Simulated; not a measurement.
A nudged elastic band was laid between two geometries of AlClH₃NSSi (8 atoms, charge 0, multiplicity 1).

Theory: RKS PBE-D4/def2-SVP.

| Quantity | Value |
| --- | --- |
| movable images | 7 |
| climbing image | yes |
| spring | 5.0 eV/Å² |
| optimiser | quadratic models (default) |
| start path | through a guess of the saddle point |
| force threshold | 0.05 eV/Å |
| iteration limit | 60 |
| end points | relaxed |

First end point:

```xyz
8
Properties=species:S:1:pos:R:3
S -1.966 -0.181 1.343
Si -0.061 0.337 0.447
Cl 1.237 0.683 2.074
N 0.497 -0.851 -0.737
Al 0.495 0.631 -1.791
H -1.607 0.243 2.586
H 0.668 -1.861 -0.657
H 0.831 0.942 -3.320
```

Last end point:

```xyz
8
Properties=species:S:1:pos:R:3
S -1.874 -0.119 1.348
Si -0.722 1.226 0.027
Cl 1.337 1.226 1.303
N 0.194 -0.146 -1.004
Al 2.244 -0.135 -0.505
H -0.911 -1.051 1.617
H -0.231 -1.072 -0.825
H 0.055 0.014 -2.017
```

Q: What changes between the two ends?

A: Bonds broken: Si2–Al5, Al5–H8. Bonds formed: Cl3–Al5, N4–H8.

Q: What energy profile does the band end with?

A: It converged. The highest image is number 4 of 0 to 8, 48.7 kcal/mol above the first end and 50.9 kcal/mol above the last; the last end lies 2.2 kcal/mol below the first. The profile has 2 maxima (images 2, 4) with wells between them (image 3): this band takes more than one step, which may be the mechanism or a detour left from its start path. Neighbouring images differ by up to 1.9 eV, so the band resolves the path poorly. A vibrational analysis at the climbing image gives one clearly imaginary mode, 1199i cm⁻¹: a first-order saddle point. The orbitals stay closed-shell, which can raise the energy where a bond breaks towards radicals; this wasn't checked here.

```json
{"image": "0", "path coordinate (Å)": "0.00", "energy (kcal/mol)": "0.0", "Si2–Al5 (Å)": "2.32", "Al5–H8 (Å)": "1.60", "Cl3–Al5 (Å)": "3.94"}
{"image": "1", "path coordinate (Å)": "1.39", "energy (kcal/mol)": "2.9", "Si2–Al5 (Å)": "2.31", "Al5–H8 (Å)": "1.59", "Cl3–Al5 (Å)": "3.92"}
{"image": "2", "path coordinate (Å)": "2.79", "energy (kcal/mol)": "7.3", "Si2–Al5 (Å)": "2.32", "Al5–H8 (Å)": "1.61", "Cl3–Al5 (Å)": "3.79"}
{"image": "3", "path coordinate (Å)": "4.17", "energy (kcal/mol)": "4.3", "Si2–Al5 (Å)": "2.33", "Al5–H8 (Å)": "1.57", "Cl3–Al5 (Å)": "3.88"}
{"image": "4", "path coordinate (Å)": "5.56", "energy (kcal/mol)": "48.7", "Si2–Al5 (Å)": "2.41", "Al5–H8 (Å)": "1.65", "Cl3–Al5 (Å)": "3.96"}
{"image": "5", "path coordinate (Å)": "7.28", "energy (kcal/mol)": "7.7", "Si2–Al5 (Å)": "2.54", "Al5–H8 (Å)": "2.51", "Cl3–Al5 (Å)": "3.56"}
{"image": "6", "path coordinate (Å)": "8.99", "energy (kcal/mol)": "4.0", "Si2–Al5 (Å)": "2.59", "Al5–H8 (Å)": "2.73", "Cl3–Al5 (Å)": "3.75"}
{"image": "7", "path coordinate (Å)": "10.71", "energy (kcal/mol)": "1.3", "Si2–Al5 (Å)": "2.85", "Al5–H8 (Å)": "2.74", "Cl3–Al5 (Å)": "2.56"}
{"image": "8", "path coordinate (Å)": "12.42", "energy (kcal/mol)": "-2.2", "Si2–Al5 (Å)": "3.31", "Al5–H8 (Å)": "2.66", "Cl3–Al5 (Å)": "2.44"}
```

Q: What is the geometry of the highest image?

A: 
```xyz
8
Properties=species:S:1:pos:R:3
S -1.543 0.467 1.807
Si 0.214 0.522 0.554
Cl 1.824 0.772 1.870
N 0.265 -0.702 -0.622
Al 0.303 1.183 -1.766
H -2.245 -0.235 0.874
H 0.505 -1.693 -0.708
H 0.769 -0.372 -2.065
```

The run took 5.8 min on 2 threads of Arm Neoverse V1 (shared host), peak memory 0.15 GiB.
